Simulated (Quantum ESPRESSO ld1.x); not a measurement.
The numbers below are computed, except where a source is named.
Problem. All-electron atom: U59+ in [Ar] 3d10 4s2 4p3 (the NIST ground configuration). Code: ld1.x of Quantum ESPRESSO 7.5. Model: scalar-relativistic Kohn-Sham, LDA (Slater exchange, Perdew-Zunger correlation), spin-polarised, spherical densities, point nucleus; open shells are filled with parallel spins first. Some entries of the table are withheld. Estimate them.

| orbital | occ. | eigenvalue (eV) | <r> (bohr) | <1/r> (bohr^-1) |
|---|---|---|---|---|
| 1s up | 1 | -119527 | 0.01364 | 123.0 |
| 1s down | 1 | -119522 | 0.01364 | 123.0 |
| 2s up | 1 | -25155.1 | 0.05721 | 29.01 |
| 2s down | 1 | -25152.2 | 0.05721 | 29.01 |
| 2p up | 3 | -21483.6 | 0.05330 | 24.19 |
| 2p down | 3 | -21479.7 | 0.05330 | 24.18 |
| 3s up | 1 | -8774.29 | 0.1456 | 10.87 |
| 3s down | 1 | -8769.99 | 0.1455 | 10.87 |
| 3p up | 3 | -7744.68 | 0.1489 | 9.523 |
| 3p down | 3 | -7739.88 | 0.1489 | 9.526 |
| 3d up | 5 | -6892.01 | 0.1347 | 8.838 |
| 3d down | 5 | -6887.68 | 0.1346 | 8.841 |
| 4s up | 1 | -4275.96 | 0.2882 | 5.318 |
| 4s down | 1 | -4258.21 | 0.2881 | 5.324 |
| 4p up | 3 | -3889.63 | 0.3005 | 4.809 |
| 4p down | 0 | -3871.72 | 0.3005 | 4.811 |
| 4d up | 0 | -3550.32 | 0.2961 | 4.493 |
| 4d down | 0 | -3533.23 | 0.2960 | 4.497 |
| 4f up | 0 | (1) | 0.2698 | 4.222 |
| 4f down | 0 | (2) | 0.2692 | 4.233 |
| 5s up | 0 | -2520.07 | 0.4818 | 3.150 |
| 5s down | 0 | -2510.94 | 0.4831 | 3.139 |
| 5p up | 0 | -2337.40 | 0.5029 | 2.908 |
| 5p down | 0 | -2329.15 | 0.5044 | 2.897 |

Solution. 
(1) 4f up eigenvalue (eV): -3266.56
(2) 4f down eigenvalue (eV): -3252.50

Cost: the calculation behind this took 0.74 s on one thread (processor not recorded).
